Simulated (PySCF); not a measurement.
C₂H₇OSi, charge +1, singlet, geometry from GFN2-xTB (a state made from the parent by changing its charge); CASSCF(2,2)/STO-3G in PySCF.

PySCF was given this input:
```python
from pyscf import gto, scf, mcscf
import numpy

mol = gto.M(
    atom='''
C     1.68399275   -0.75627949    0.18662392
Si   -0.01381638    0.00313002   -0.00052873
C    -1.71508915   -0.72275243    0.29665424
O     0.12122389    1.49745351   -0.49249098
H     1.86753765   -1.08765356    1.20863016
H     1.80838456   -1.62955485   -0.45361907
H     2.45673801   -0.03061478   -0.07744533
H    -2.32074442   -0.70398800   -0.61195803
H    -2.26136387   -0.16000297    1.05668296
H    -1.67002799   -1.75793249    0.63252440
H    -0.47030742    2.22048985   -0.70715399
''',
    basis='sto-3g',
    charge=1,
    verbose=4,
)

mf = scf.RHF(mol)
mf.kernel()
mc = mcscf.CASSCF(mf, 2, 2)
mc.fix_spin_(ss=0.0)
mc.kernel()
occ = numpy.linalg.eigvalsh(mc.fcisolver.make_rdm1(mc.ci, mc.ncas, mc.nelecas))[::-1]
ss = mc.fcisolver.spin_square(mc.ci, mc.ncas, mc.nelecas)[0]
print('natural occupations', occ.round(4), ' <S^2>', round(ss, 4))
```

Problem. Write the output that PySCF gives for this input, abridged.

Solution. 
```
PySCF version 2.14.0

[INPUT] verbose = 4
[INPUT] num. atoms = 11
[INPUT] num. electrons = 40
[INPUT] charge = 1
[INPUT] spin (= nelec alpha-beta = 2S) = 0
[INPUT] symmetry False subgroup None
[INPUT] Mole.unit = angstrom
[INPUT] Symbol           X                Y                Z      unit          X                Y                Z       unit  Magmom
[INPUT]  1 C      1.683992750000  -0.756279490000   0.186623920000 AA    3.182285093253  -1.429161109726   0.352668097093 Bohr   0.0
[INPUT]  2 Si    -0.013816380000   0.003130020000  -0.000528730000 AA   -0.026109174233   0.005914880564  -0.000999154894 Bohr   0.0
[INPUT]  3 C     -1.715089150000  -0.722752430000   0.296654240000 AA   -3.241048772713  -1.365804148564   0.560595267291 Bohr   0.0
[INPUT]  4 O      0.121223890000   1.497453510000  -0.492490980000 AA    0.229079951854   2.829777018169  -0.930673071019 Bohr   0.0
[INPUT]  5 H      1.867537650000  -1.087653560000   1.208630160000 AA    3.529134685814  -2.055367346808   2.283979988289 Bohr   0.0
[INPUT]  6 H      1.808384560000  -1.629554850000  -0.453619070000 AA    3.417351546292  -3.079412371457  -0.857215807180 Bohr   0.0
[INPUT]  7 H      2.456738010000  -0.030614780000  -0.077445330000 AA    4.642561998709  -0.057853549564  -0.146350463327 Bohr   0.0
[INPUT]  8 H     -2.320744420000  -0.703988000000  -0.611958030000 AA   -4.385571358913  -1.330344514980  -1.156433076428 Bohr   0.0
[INPUT]  9 H     -2.261363870000  -0.160002970000   1.056682960000 AA   -4.273358382287  -0.302361792417   1.996841394895 Bohr   0.0
[INPUT] 10 H     -1.670027990000  -1.757932490000   0.632524400000 AA   -3.155895521458  -3.322010951575   1.195297883105 Bohr   0.0
[INPUT] 11 H     -0.470307420000   2.220489850000  -0.707153990000 AA   -0.888752218151   4.196117678877  -1.336327368993 Bohr   0.0

nuclear repulsion = 168.97023694718
number of shells = 21
number of NR pGTOs = 93
number of NR cGTOs = 31
basis = sto-3g
ecp = {}

******** <class 'pyscf.scf.hf.RHF'> ********
method = RHF
initial guess = minao
damping factor = 0
level_shift factor = 0
DIIS = <class 'pyscf.scf.diis.CDIIS'>
diis_start_cycle = 1
diis_space = 8
diis_damp = 0
SCF conv_tol = 1e-09
SCF conv_tol_grad = None
SCF max_cycles = 50
direct_scf = True
direct_scf_tol = 1e-13
Set gradient conv threshold to 3.16228e-05
Initial guess from minao.
init E= -438.547394896683
  HOMO = -0.320692587751458  LUMO = 0.0881174365374097  gap/eV = 11.12429
cycle= 1 E= -438.119724495282  delta_E= 0.428  |g|= 0.423  |ddm|= 3.71
  HOMO = -0.516888668167144  LUMO = -0.0503637256822923  gap/eV = 12.69479
cycle= 2 E= -438.179685011461  delta_E= -0.06  |g|= 0.189  |ddm|= 0.856
  HOMO = -0.603945130548623  LUMO = -0.0395513338263679  gap/eV = 15.35794
cycle= 3 E= -438.19114784831  delta_E= -0.0115  |g|= 0.0281  |ddm|= 0.272
  HOMO = -0.603251918172785  LUMO = -0.0322514597459858  gap/eV = 15.53771
cycle= 4 E= -438.191576321799  delta_E= -0.000428  |g|= 0.00275  |ddm|= 0.0647
  HOMO = -0.602767363916487  LUMO = -0.0327741708813947  gap/eV = 15.51030
cycle= 5 E= -438.191580407898  delta_E= -4.09e-06  |g|= 0.000696  |ddm|= 0.00578
  HOMO = -0.602848847605535  LUMO = -0.0328365755236569  gap/eV = 15.51082
cycle= 6 E= -438.191580706657  delta_E= -2.99e-07  |g|= 0.000179  |ddm|= 0.00142
  HOMO = -0.602813068434006  LUMO = -0.0327874614178885  gap/eV = 15.51119
cycle= 7 E= -438.191580725168  delta_E= -1.85e-08  |g|= 3.26e-05  |ddm|= 0.000398
  HOMO = -0.602804947514647  LUMO = -0.032784231105577  gap/eV = 15.51105
cycle= 8 E= -438.191580725914  delta_E= -7.45e-10  |g|= 9.9e-06  |ddm|= 7.78e-05
  HOMO = -0.602804622325908  LUMO = -0.0327861512604514  gap/eV = 15.51099
Extra cycle  E= -438.191580725988  delta_E= -7.41e-11  |g|= 4.59e-06  |ddm|= 2.11e-05
converged SCF energy = -438.191580725988

******** <class 'pyscf.mcscf.mc1step.CASSCF'> ********
CAS (1e+1e, 2o), ncore = 19, nvir = 10
max_cycle_macro = 50
max_cycle_micro = 4
conv_tol = 1e-07
conv_tol_grad = None
orbital rotation max_stepsize = 0.02
orbital rotation threshold for CI restart = 0.01
augmented hessian ah_max_cycle = 30
augmented hessian ah_conv_tol = 1e-12
augmented hessian ah_linear dependence = 1e-14
augmented hessian ah_level shift = 1e-08
augmented hessian ah_start_tol = 2.5
augmented hessian ah_start_cycle = 3
augmented hessian ah_grad_trust_region = 3
kf_trust_region = 3
kf_interval = 4
ci_response_space = 4
ci_grad_trust_region = 3
with_dep4 0
natorb = False
canonicalization = True
sorting_mo_energy = False
ao2mo_level = 2
internal_rotation = False
******** <class 'pyscf.fci.addons.SpinPenaltyFCISolver'> ********
max. cycles = 50
conv_tol = 1e-08
davidson only = True
linear dependence = 1e-12
level shift = 0.001
max iter space = 12
nroots = 1
pspace_size = 400
spin = None
CASCI E = -438.191685104042  S^2 = 0.0000000
Set conv_tol_grad to 0.000316228
macro iter   1 (  7 JK    2 micro), CASSCF E = -438.191696922738  dE = -1.18186955e-05  S^2 = 0.0000000
               |grad[o]|=0.000298  |grad[c]|=0.00255  |ddm|=3.2e-05  |maxRot[o]|=0.0648
macro iter   2 (  7 JK    2 micro), CASSCF E = -438.191715235378  dE = -1.83126401e-05  S^2 = 0.0000000
               |grad[o]|=0.000295  |grad[c]|=0.00253  |ddm|=5.33e-05  |maxRot[o]|=0.0531
macro iter   3 (  7 JK    2 micro), CASSCF E = -438.191736814286  dE = -2.15789077e-05  S^2 = 0.0000000
               |grad[o]|=0.000271  |grad[c]|=0.000114  |ddm|=7.82e-05  |maxRot[o]|=0.069
macro iter   4 (  7 JK    2 micro), CASSCF E = -438.191761257242  dE = -2.44429562e-05  S^2 = 0.0000000
               |grad[o]|=0.000256  |grad[c]|=0.000691  |ddm|=0.000175  |maxRot[o]|=0.0697
macro iter   5 (  7 JK    2 micro), CASSCF E = -438.191786604254  dE = -2.53470116e-05  S^2 = 0.0000000
               |grad[o]|=0.000253  |grad[c]|=0.00104  |ddm|=4.85e-05  |maxRot[o]|=0.0699
macro iter   6 (  7 JK    2 micro), CASSCF E = -438.191813199044  dE = -2.65947906e-05  S^2 = 0.0000000
               |grad[o]|=0.000255  |grad[c]|=0.00159  |ddm|=7.49e-05  |maxRot[o]|=0.0698
macro iter   7 (  7 JK    2 micro), CASSCF E = -438.191837905193  dE = -2.47061492e-05  S^2 = 0.0000000
               |grad[o]|=0.000269  |grad[c]|=0.00231  |ddm|=0.000628  |maxRot[o]|=0.0534
macro iter   8 (  7 JK    2 micro), CASSCF E = -438.191868366281  dE = -3.04610880e-05  S^2 = 0.0000000
               |grad[o]|=0.000299  |grad[c]|=0.00397  |ddm|=3.41e-05  |maxRot[o]|=0.0693
macro iter   9 (  7 JK    2 micro), CASSCF E = -438.191902314157  dE = -3.39478757e-05  S^2 = 0.0000000
               |grad[o]|=0.000297  |grad[c]|=0.00443  |ddm|=0.00112  |maxRot[o]|=0.0567
macro iter  10 (  7 JK    2 micro), CASSCF E = -438.191950245550  dE = -4.79313932e-05  S^2 = 0.0000000
               |grad[o]|=0.00035  |grad[c]|=0.00534  |ddm|=0.00303  |maxRot[o]|=0.0652
macro iter  11 ( 12 JK    3 micro), CASSCF E = -438.192107919582  dE = -1.57674032e-04  S^2 = 0.0000000
               |grad[o]|=0.000565  |grad[c]|=0.00285  |ddm|=0.00441  |maxRot[o]|=0.0813
macro iter  12 (  7 JK    2 micro), CASSCF E = -438.192408411436  dE = -3.00491854e-04  S^2 = 0.0000000
               |grad[o]|=0.000992  |grad[c]|=0.00092  |ddm|=0.00172  |maxRot[o]|=0.0698
macro iter  13 (  7 JK    2 micro), CASSCF E = -438.193039154919  dE = -6.30743483e-04  S^2 = 0.0000000
               |grad[o]|=0.00173  |grad[c]|=0.00172  |ddm|=0.00169  |maxRot[o]|=0.0698
macro iter  14 ( 21 JK    4 micro), CASSCF E = -438.200056802873  dE = -7.01764795e-03  S^2 = 0.0000000
               |grad[o]|=0.00306  |grad[c]|=0.0301  |ddm|=0.0494  |maxRot[o]|=0.252
macro iter  15 ( 21 JK    4 micro), CASSCF E = -438.205809921560  dE = -5.75311869e-03  S^2 = 0.0000000
               |grad[o]|=0.00987  |grad[c]|=0.0124  |ddm|=0.0056  |maxRot[o]|=0.178
macro iter  16 ( 16 JK    4 micro), CASSCF E = -438.206852666473  dE = -1.04274491e-03  S^2 = 0.0000000
               |grad[o]|=0.00605  |grad[c]|=0.0101  |ddm|=0.00316  |maxRot[o]|=0.0804
macro iter  17 ( 11 JK    4 micro), CASSCF E = -438.206987858727  dE = -1.35192254e-04  S^2 = 0.0000000
               |grad[o]|=0.00259  |grad[c]|=0.00257  |ddm|=0.000575  |maxRot[o]|=0.0364
macro iter  18 (  6 JK    2 micro), CASSCF E = -438.206993122644  dE = -5.26391716e-06  S^2 = 0.0000000
               |grad[o]|=0.0006  |grad[c]|=9.68e-05  |ddm|=5.1e-05  |maxRot[o]|=0.00931
macro iter  19 (  3 JK    1 micro), CASSCF E = -438.206993140141  dE = -1.74970296e-08  S^2 = 0.0000000
               |grad[o]|=3.09e-05  |grad[c]|=1.76e-05  |ddm|=6.13e-06  |maxRot[o]|=0.000632
1-step CASSCF converged in  19 macro (174 JK  46 micro) steps
CASSCF canonicalization
Density matrix diagonal elements [1.98186866 0.01813134]
CASSCF energy = -438.206993140141
CASCI E = -438.206993140141  E(CI) = -2.24155664418612  S^2 = 0.0000000
natural occupations [1.9819 0.0181]  <S^2> 0.0
```
